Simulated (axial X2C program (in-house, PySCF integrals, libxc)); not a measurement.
**Spin–orbit effects down a group: molecules with F (ions), PBE0**

Computed with an in-house all-electron X2C program for linear molecules (integrals from PySCF), spin-free (one-electron X2C) or two-component (2c: spin–orbit coupling with atomic mean-field Coulomb and Gaunt terms, which also bring small scalar terms), in Dyall basis sets with cores contracted in-house; open shells are unrestricted.

Basis sets: F dyall-av3z, Hs dyall-cv3z, Os dyall-cv3z, Ru dyall-cv3z.

```tsv
molecule	spin-free state	Re (Å)	ωe (cm⁻¹)	De (eV)	2c state	Re 2c (Å)	ωe 2c (cm⁻¹)	De 2c (eV)
RuF⁺	M_S = 2, Λ = 2	1.815	712.6	3.49	Ω = 4	1.815	712.5	n/a
OsF⁺	M_S = 2, Λ = 2	1.780	764.4	3.63	Ω = 4	1.784	757.3	3.78
HsF⁺	M_S = 2, Λ = 0	1.818	821.3	3.19	Ω = 0	1.831	784.4	3.27
```

Fragments in 2c: Ru+ + F, Os+ + F, Hs+ + F. Each entry is the lowest single determinant of a limited PBE0 search at one distance. De goes to single-determinant-based atoms at the same level (for ions the charge split of lowest energy) and is withheld (n/a) where an atom does not fit its ground term or J level. Main or longest-lived isotopes. One determinant is a doubtful description, or other states lie close, for RuF⁺, OsF⁺, HsF⁺; these need not be ground states, and all values refer to the states named. Some open-shell Ω = 0 determinants are out of reach, so the Ω given for RuF⁺, OsF⁺ need not be the lowest component. With several unpaired electrons the Ω given is that of one determinant, not necessarily of the lowest component. Some light 2c atoms are not at their ground J level, so De misses part of their lowering (0.04 eV or less). The functionals have no current term, which raises determinants with orbital currents. The lowest determinant changes configuration between the Hamiltonians for HsF⁺, so two states are compared there.

Run times: 6 timed runs behind this (inputs of 2 atoms) took 4.2 to 9.7 s of wall time each (median 6 s), on one thread of various Arm Neoverse and Intel Xeon processors. The hosts were shared with other jobs.
